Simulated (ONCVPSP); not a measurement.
# PBE ONCV dataset for vanadium (V), scalar-relativistic all-electron reference.

* Element: vanadium (V)
* Generator: ONCVPSP 4.0.1
* Type: optimised norm-conserving Vanderbilt (ONCV)
* Functional: PBE
* Relativity: scalar-relativistic
* Frozen core: [Ne]
* Valence charge: 13
* Reference configuration: 3s2 3p6 3d3.5 4s1.5
* Partial waves: 3s+4s: rc 1.90 bohr, ncon 4, nbas 7, qcut 6.4 1/bohr, 2 projectors; 3p: rc 1.00 bohr, ncon 4, nbas 8, qcut 6.7 1/bohr, 2 projectors, debl 1 Ha; 3d: rc 1.00 bohr, ncon 3, nbas 7, qcut 8.7 1/bohr, local
* Local potential: the d channel
* Core correction: Teter function, fcfact 4.25, rcfact 1.5

In the p channel the program set the typed energies aside and used -1.546, 0.250 Ha.

All-electron outer shells of the reference configuration (PBE, scalar-relativistic, ld1.x):

| shell | level (eV) | outermost node (bohr) | outermost maximum (bohr) |
| --- | --- | --- | --- |
| 2p | -500.84 | – | 0.21 |
| 3s | -68.18 | 0.38 | 0.82 |
| 3p | -42.07 | 0.35 | 0.85 |
| 4s | -4.24 | 1.18 | 2.83 |
| 3d | -3.61 | – | 0.91 |

Task: Does the potential have ghost states?

Result: No bound ghost flagged; no localised positive-energy state flagged.

Task: Tests: 3s2 3p6 3d3 4s2; 3s2 3p6 3d3 4s1; 3s2 3p6 3d3 4s0; 3s2 3p6 3d3 4s1.5. Which has the largest error in its energy relative to the reference configuration, and how large is it?

Result: 3s2 3p6 3d3 4s0, with -7.8 meV (all-electron minus pseudo) on +21.98 eV.

Timing: the ONCVPSP run behind this needed 3.2 s (wall time) on one thread (processor not recorded).
